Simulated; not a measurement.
`N=[C](N)[InH2]` + HCl → `N=C(N)Cl` + `[InH3]`  (substitution at a C–In bond)

Gas-phase electronic energies from the program, PBE0-D4/def2-TZVP geometries. CCSD(T)/CBS is the MP2 limit (def2-TZVPP, def2-QZVPP) plus CCSD(T) − MP2 in def2-TZVPP, frozen cores. This one scheme is used for every species. Functionals use def2-TZVPP. Elements past krypton have def2 core potentials. For In outer-core shells are correlated without core-valence functions, which leaves a few kJ/mol of doubt a bond. Each species was taken in one conformer, which may not be the lowest.

`N=[C](N)[InH2]`:

Z-matrix (Å, degrees):
```
C
N 1 1.367
In 1 2.187 2 117.5
N 1 1.277 2 119.0 3 177.3
H 2 1.003 1 119.8 3 21.6
H 2 1.011 1 116.7 3 172.0
H 3 1.729 1 122.0 2 -10.1
H 3 1.724 1 114.5 2 171.3
H 4 1.014 1 112.0 2 -176.4
```

HCl:

```xyz
2

Cl   -0.531   -0.014    0.356
H     0.531    0.014   -0.356
```

`N=C(N)Cl`:

Z-matrix (Å, degrees):
```
C
N 1 1.356
Cl 1 1.771 2 111.0
N 1 1.253 2 124.6 3 178.2
H 2 1.003 1 118.7 3 20.8
H 2 1.007 1 115.5 3 169.3
H 4 1.011 1 113.3 2 -176.3
```

`[InH3]`:

Cartesian coordinates in Å:
```
In 0.000 0.000 0.000
H -0.462 -0.510 -1.581
H -0.105 1.665 0.434
H 0.567 -1.155 1.147
```

| level | ΔE (eV) |
| --- | --- |
| PBE-D4 | 0.09 |
| BLYP-D4 | 0.13 |
| BLYP | 0.12 |
| PBE0 | 0.07 |
| LC-ωPBE | 0.09 |
| CCSD/def2-SVP | 0.11 |
| CCSD/def2-TZVPP | 0.22 |
| SCS-MP2/def2-QZVPP | 0.23 |

Q: What does CCSD(T)/CBS give? (An estimate is asked.)

A: the program gave: +0.26 eV. The listed levels differ from it by -0.17, -0.13, -0.14, -0.19, -0.17, -0.15, -0.04, -0.03 eV.

Largest T1 diagnostic among the species: 0.015.

Leaving LDA and LC-ωPBE aside and taking each functional with its dispersion term where it has one, the values, not all of them listed here, spread over 0.17 eV, from B97M-V to B2PLYP. LDA lies −0.06 eV from PBE without D4. At CCSD(T), def2-SVP lies −0.15 eV from the extrapolated value and def2-TZVPP −0.03 eV.

CCSD(T)/CBS has its own doubt, a few kJ/mol and more with outer-core shells, so smaller differences from it don't rank the levels.

Wall times of runs on species here (2 to 9 atoms): CCSD(T)/def2-SVP single point (4 runs), 0.1 to 7.5 s each; PBE-D4/def2-TZVPP single point (4 runs), 0.25 to 3.4 s each; LC-wPBE/def2-TZVPP single point (2 runs), 1.6 to 3.6 s each; PBE0-D4/def2-TZVP relaxation (4 runs), 0.65 to 97 s each; CCSD(T)/def2-QZVPP single point (2 runs), 0.95 to 33 s each; PBE0-D4/def2-TZVP vibrational analysis (4 runs), 1.5 s to 3 min each. They ran on 2 threads of Arm Neoverse V1 or Intel Xeon Platinum 8581C (where recorded). Some hosts were shared with other jobs. The program was a development build.
